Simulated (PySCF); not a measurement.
Species: C6H7BrNPS.
Numbering: `[CH3:1][S:2][c:3]1[c:4]([Br:5])[n:6][cH:7][p:8][c:9]1[CH3:10]` (hydrogens: H11, H12, H13 on C1; H14 on C7; H15, H16, H17 on C10)

Structure used (PBE0-D3(BJ)/def2-SVP), in Å, numbered top down from 1:
```
atom  x, y, z in Å
C1    -2.6338    0.1112    0.0919
S2    -1.3169    0.8167    1.1162
C3     0.0907   -0.0987    0.5200
C4     0.2971   -1.4495    0.8925
Br5   -0.9608   -2.3014    2.0348
N6     1.2964   -2.2177    0.5358
C7     2.2781   -1.7838   -0.2395
P8     2.4803   -0.1970   -0.9210
C9     1.0288    0.5633   -0.2881
C10    0.8273    2.0013   -0.6740
H11   -2.7594   -0.9618    0.2935
H12   -2.4398    0.2829   -0.9758
H13   -3.5536    0.6394    0.3800
H14    3.0548   -2.5288   -0.4633
H15   -0.1476    2.1410   -1.1655
H16    0.8218    2.6507    0.2147
H17    1.6227    2.3438   -1.3516
```

Computed with TDDFT wB97X-D/def2-SVPD, vertical, gas phase, core orbitals frozen in the response (PySCF 2.14.0, density-fitted response routines). The wB97X-D/def2-SVPD calculation is non-relativistic and has no spin–orbit coupling, an omission that weighs most on bromine.

Transition dipole moments from the ground state, in atomic units and in the frame of the coordinates above (overall signs are arbitrary), for the states with f of 0.002 or more among the lowest 7:

| state | E (eV) | μx | μy | μz |
| --- | --- | --- | --- | --- |
| S1 | 3.830 | 0.004 | 0.139 | 0.130 |
| S2 | 4.077 | -0.269 | 0.007 | -0.029 |
| S3 | 4.500 | -0.148 | -0.007 | 0.180 |
| S4 | 4.620 | -0.296 | 0.443 | 0.017 |
| S5 | 4.846 | -0.164 | 0.194 | -0.056 |
| S6 | 4.859 | 0.808 | 0.619 | -0.778 |
| S7 | 5.526 | 0.055 | -0.136 | -0.300 |

(1) What oscillator strength does each state have?

(2) Which bond between heavy atoms lies closest to the direction of the S6 transition dipole?

(3) What angle do the transition dipoles of S6 and S7 make?

(4) What peak molar absorption coefficient would the strongest computed level give as a lone Gaussian band 0.4 eV wide at half height?

Results:

(1) f = (2/3) ΔE |μ|² with ΔE in hartree (27.2114 eV).

| state | \|μ\|² (au) | \|μ\| (D) | f |
| --- | --- | --- | --- |
| S1 | 0.036 | 0.48 | 0.003 |
| S2 | 0.073 | 0.69 | 0.007 |
| S3 | 0.054 | 0.59 | 0.006 |
| S4 | 0.284 | 1.35 | 0.032 |
| S5 | 0.067 | 0.66 | 0.008 |
| S6 | 1.642 | 3.26 | 0.195 |
| S7 | 0.112 | 0.85 | 0.015 |

(2) C4–Br5 and C3–C9, at 3° from it; next N6–C7 at 11°.

(3) |cos θ| = |μa·μb| / (|μa| |μb|) = 0.45, so θ ≈ 63° (taken between 0 and 90°, since the signs are arbitrary).

(4) ε(max) = 2.175×10⁸ f / FWHM, with the width in cm⁻¹. S6: 2.175×10⁸ × 0.1955 / 3226 ≈ 13000 L mol⁻¹ cm⁻¹.

The vertical ionisation energy (ΔSCF) is 8.64 eV, 3.11 eV above S7.

One conformer stands for the species.

Cost: the TDDFT wB97X-D/def2-SVPD run behind this (17 atoms in its input) took 19 min of wall time on one thread of Arm Neoverse N1, with a peak memory of 1.4 GiB. The host was shared with other jobs.
